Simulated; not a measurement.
Born–Oppenheimer molecular dynamics of CH5GeNSi (9 atoms, charge 0, multiplicity 1). It goes on from the last frame of an earlier run, with new velocities.

Theory: UKS PBE/def2-SVP.

```yaml
ensemble: NVT, Langevin thermostat
time_step: 0.5 fs
steps_asked: 150
set_temperature: 1500 K
friction: 0.02 /fs
seed: 299032
```

Frames 5 fs apart, positions in Å.

Velocities at 0.0 fs (Å/ps):

```
Ge -2.68 2.42 -2.94
C 2.63 -5.73 5.87
N -13.21 -4.53 16.21
Si 12.14 -2.16 -4.70
H -3.22 2.26 68.49
H -32.71 29.45 -32.92
H -24.37 2.83 18.30
H 40.03 -56.56 8.32
H 27.62 39.00 -14.54
```

```xyz
9
Properties=species:S:1:pos:R:3 time_fs=0.0 energy_less_start_eV=0.000 T=1333
Ge 0.241 1.269 -1.160
C -0.257 -0.194 0.037
N -1.324 -0.910 0.130
Si -0.009 -1.371 1.366
H 1.558 0.917 -1.865
H 0.474 2.595 -0.377
H -0.851 1.481 -2.235
H -0.326 -0.971 2.766
H 0.654 -2.686 1.134
9
Properties=species:S:1:pos:R:3 time_fs=5.0 energy_less_start_eV=0.297 T=892
Ge 0.230 1.278 -1.173
C -0.239 -0.223 0.058
N -1.370 -0.927 0.205
Si 0.054 -1.381 1.333
H 1.684 0.909 -1.575
H 0.305 2.627 -0.449
H -0.988 1.447 -2.178
H -0.135 -1.178 2.791
H 0.844 -2.577 1.002
9
Properties=species:S:1:pos:R:3 time_fs=10.0 energy_less_start_eV=0.559 T=855
Ge 0.213 1.287 -1.194
C -0.250 -0.242 0.047
N -1.377 -0.920 0.303
Si 0.100 -1.390 1.312
H 1.748 0.917 -1.425
H 0.224 2.675 -0.509
H -1.024 1.306 -2.104
H 0.008 -1.300 2.802
H 0.936 -2.546 0.795
9
Properties=species:S:1:pos:R:3 time_fs=15.0 energy_less_start_eV=0.513 T=773
Ge 0.203 1.287 -1.216
C -0.295 -0.215 0.047
N -1.356 -0.902 0.371
Si 0.134 -1.405 1.302
H 1.712 0.888 -1.371
H 0.194 2.739 -0.588
H -0.952 1.131 -2.185
H 0.177 -1.339 2.827
H 0.929 -2.517 0.613
9
Properties=species:S:1:pos:R:3 time_fs=20.0 energy_less_start_eV=0.314 T=1019
Ge 0.197 1.278 -1.239
C -0.354 -0.121 0.089
N -1.312 -0.908 0.393
Si 0.172 -1.448 1.288
H 1.670 0.910 -1.459
H 0.117 2.768 -0.625
H -0.768 1.079 -2.490
H 0.343 -1.275 2.664
H 0.892 -2.577 0.622
9
Properties=species:S:1:pos:R:3 time_fs=25.0 energy_less_start_eV=0.487 T=937
Ge 0.192 1.258 -1.263
C -0.390 -0.046 0.140
N -1.270 -0.916 0.413
Si 0.192 -1.490 1.276
H 1.684 0.892 -1.546
H -0.017 2.665 -0.707
H -0.431 1.128 -2.754
H 0.504 -1.234 2.777
H 0.876 -2.665 0.710
9
Properties=species:S:1:pos:R:3 time_fs=30.0 energy_less_start_eV=0.980 T=619
Ge 0.178 1.243 -1.281
C -0.385 -0.008 0.186
N -1.252 -0.893 0.436
Si 0.228 -1.525 1.258
H 1.731 0.839 -1.485
H -0.191 2.746 -0.764
H -0.125 1.248 -2.803
H 0.566 -1.366 2.774
H 0.877 -2.783 0.883
9
Properties=species:S:1:pos:R:3 time_fs=35.0 energy_less_start_eV=1.050 T=875
Ge 0.173 1.233 -1.293
C -0.325 -0.016 0.204
N -1.271 -0.868 0.436
Si 0.263 -1.550 1.251
H 1.668 0.845 -1.289
H -0.254 2.750 -0.787
H -0.105 1.296 -2.830
H 0.477 -1.470 2.607
H 0.736 -2.971 0.929
9
Properties=species:S:1:pos:R:3 time_fs=40.0 energy_less_start_eV=0.902 T=1227
Ge 0.172 1.219 -1.312
C -0.261 -0.112 0.192
N -1.279 -0.825 0.426
Si 0.285 -1.577 1.248
H 1.741 0.888 -1.036
H -0.139 2.535 -0.770
H -0.292 1.236 -2.779
H 0.444 -1.520 2.839
H 0.508 -3.126 0.874
9
Properties=species:S:1:pos:R:3 time_fs=45.0 energy_less_start_eV=0.909 T=1422
Ge 0.188 1.198 -1.321
C -0.241 -0.239 0.162
N -1.280 -0.808 0.426
Si 0.321 -1.609 1.246
H 1.729 1.017 -0.923
H -0.025 2.553 -0.626
H -0.560 1.046 -2.680
H 0.375 -1.547 2.871
H 0.222 -3.002 0.790
9
Properties=species:S:1:pos:R:3 time_fs=50.0 energy_less_start_eV=1.210 T=1643
Ge 0.213 1.192 -1.318
C -0.203 -0.352 0.092
N -1.271 -0.824 0.452
Si 0.375 -1.641 1.259
H 1.691 1.108 -1.115
H -0.168 2.671 -0.392
H -0.725 0.764 -2.527
H 0.214 -1.605 2.654
H 0.002 -2.949 0.680
9
Properties=species:S:1:pos:R:3 time_fs=55.0 energy_less_start_eV=1.049 T=1828
Ge 0.237 1.202 -1.295
C -0.127 -0.421 -0.001
N -1.276 -0.858 0.510
Si 0.422 -1.686 1.270
H 1.872 1.302 -1.546
H -0.272 2.476 -0.435
H -0.806 0.654 -2.344
H 0.011 -1.524 2.733
H -0.065 -3.069 0.636
```

Of the whole run (75 fs, mean temperature of the second half 1419 K): A run of 0.075 ps of so small a system gives no equilibrium averages.

The run took 12 min on 2 threads of Arm Neoverse N1, on a shared host, peak memory 0.19 GiB.
